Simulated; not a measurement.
System: trans-1,3,3,3-tetrafluoropropene, C3H2F4 (charge 0, singlet). SMILES: C(F)(/C=C/F)(F)F
Coordinates optimised at B3LYP-D3(BJ)/def2-TZVP:
```
C
C 1 1.3197
F 2 1.3360 1 121.33
H 2 1.0810 1 125.77 3 -180.00
H 1 1.0811 2 121.74 4 -180.00
C 1 1.4880 5 116.37 2 -180.00
F 6 1.3480 1 112.87 5 180.00
F 6 1.3505 7 107.24 1 122.95
F 6 1.3505 7 107.24 8 114.10
```
Charge 0, spin multiplicity 1.

Property: vertical triplet-singlet gap (E(triplet) - E(singlet); each state is the SCF solution reached for its spin), in kcal/mol. Correlated levels leave the core frozen unless marked. Open shells are spin-unrestricted. Spin-orbit coupling is left out. No relativistic terms. Basis-set limits of correlation are two-point, X^-3; Hartree-Fock from the larger set. The bracket is a focal-point correction in the basis named.

```csv
level,program,vertical triplet-singlet gap (kcal/mol)
HF/aug-cc-pVTZ,unnamed code,83.8
HF/aug-cc-pVQZ,unnamed code,83.7
PBE/def2-TZVPD,unnamed code,103.7
r2SCAN/def2-TZVPD,unnamed code,98.4
PBE0/def2-TZVPD,unnamed code,101.0
BHLYP/def2-TZVPD,unnamed code,99.9
CAM-B3LYP/def2-TZVPD,unnamed code,102.7
```

Task: Predict the RI-MP2/CBS(aug-cc-pVTZ,aug-cc-pVQZ)+[CCSD(T)-MP2]/aug-cc-pVTZ result.

Result: 109.6 kcal/mol
